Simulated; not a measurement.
Reactions of BBrH2, SMILES `BBr`.

Gas-phase electronic energies from the program, PBE0-D4/def2-TZVP geometries. CCSD(T)/CBS is the MP2 limit (def2-TZVPP, def2-QZVPP) plus CCSD(T) − MP2 in def2-TZVPP, frozen cores. This one scheme is used for every species, atoms too. Functionals use def2-TZVPP. No spin–orbit coupling; open shells (•) take unrestricted orbitals. def2 core potentials past Kr. Bonds to Br, Ga, Ge, Te are less sure, by a few kJ/mol each and by 10 to 20 or more in all where they break to atoms, as the def2 sets lack core-valence functions. Scalar relativity is left out up to krypton. One conformer a species, not always the lowest.

```csv
reaction,PBE0-D4 (eV)
`BBr` + H• → `[BH]Br`• + H₂,0.04
`BBr` + H₂Te → `B[TeH]` + HBr,0.07
`BBr` + `NCCN` → `BNCCN` + HBr,-0.81
`BBr` + `O[CH2][GeH3]` → `BO[CH2][GeH3]` + HBr,-0.64
`BBr` + `[SiH3]`• → `[BH]Br`• + SiH₄,0.58
`BBr` + `[SiH3][GaH][SH]` → `B[S][GaH][SiH3]` + HBr,0.01
`BBr` + `CC#CBO` → `BC#CBO` + `CBr`,0.69
`BBr` + `Cl[CH2][GeH3]` → `B[CH](Cl)[GeH3]` + HBr,0.64
`BBr` + `[SiH3][SiH2]N[SiH2]Cl` → `BN([SiH2][SiH3])[SiH2]Cl` + HBr,-0.35
```

Q: Give the CCSD(T)/CBS values in the same order. (Best estimate.)

A: The calculation gave: 0.00, 0.08, -0.76, -0.64, 0.56, 0.06, 0.71, 0.69, -0.35 eV.

Largest T1 diagnostic: 0.016, for `BC#CBO`.

Wall-clock times of runs on species here: PBE0-D4/def2-TZVP vibrational analysis (17 runs), 0.15 s to 6.3 min each. They ran on 2 to 4 threads of various AMD EPYC, Arm Neoverse and Intel Xeon processors (where recorded), plus one NVIDIA H100 GPU for one of the runs. Some shared hosts and GPUs; development build.
